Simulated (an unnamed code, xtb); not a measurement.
One start relaxed at several levels (xtb for GFN2-xTB, else the unnamed code in def2-TZVP with def2 ECPs; the unnamed code runs restricted): [HfBr3]+ (intended: SMILES [Br][Hf+]([Br])[Br]), bond Hf1-Br2 stretched by 0.5 A.

```xyz
4

Hf    -0.1331     0.2842     0.7393
Br     1.6014    -2.0750     0.2590
Br    -2.2901    -0.2720    -0.3213
Br     0.8217     2.0628    -0.6770
```
Charge +1, spin multiplicity 1.

Bonds are judged by distance (1.2 times the sum of covalent radii, 1.32 for bridging hydrogen, 1.5 where pieces are held stiffly; atoms across a flat four-ring of two O, N, S or halogen bridges, and doubly bridged s-block atoms, are not joined).

| level | first stationary point | lowering from it (kcal/mol) | final structure | point group | Br–Hf bonds (Å) | lowest mode (cm⁻¹) | rough cost (core-s, shared machine) |
|---|---|---|---|---|---|---|---|
| GFN2-xTB | minimum | 0.0 | same bonds | C3v | 2.471 | 48 | - |
| B3LYP (VWN5)-D3(BJ) | minimum | 0.0 | same bonds | C3v | 2.423 | 59 | 400 |

Spin–orbit coupling is left out, which matters for heavy atoms.
